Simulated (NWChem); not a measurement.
System: InAsH₅F; SMILES of its parts [AsH3].[F][InH2]

```xyz
8

In    -0.3107     1.1706     0.0017
H     -0.8625     1.5164     1.6037
H     -0.8431     1.5066    -1.6089
F      1.6501     0.6478     0.0152
As     0.0429    -1.7239     0.0117
H      0.9803    -2.0913     1.1534
H      0.9949    -2.0976    -1.1157
H     -0.7407    -3.0476     0.0105
```
Atoms are numbered in this order, from 1.

Level: PBE-D3(BJ)/def2-SVP with def2 effective core potentials on In (NWChem), optimised geometry, unscaled harmonic frequencies. def2 effective core potentials on In; no spin-orbit coupling.

Problem. List the harmonic frequencies with IR intensities, and the thermochemistry.

Solution. 
```csv
frequency (cm⁻¹),IR intensity (km/mol)
98,5.0
109,29.2
140,0.4
206,0.0
307,0.8
308,0.0
397,41.4
518,97.4
532,208.9
565,44.5
880,88.7
969,11.3
975,10.1
1756,47.6
1773,237.4
2138,157.2
2218,31.4
2234,33.6
```

```json
{
  "zero_point_energy": "23.0 kcal/mol",
  "thermal correction to the enthalpy at 298.15 K (with zero-point energy)": "28.3 kcal/mol",
  "heat capacity Cv": "23.3 cal/(mol K)",
  "entropy at 298.15 K and 1 atm (symmetry number 1)": "87.4 cal/(mol K)"
}
```

Rigid rotor and harmonic oscillator; modes under 100 cm⁻¹ make the entropy uncertain.
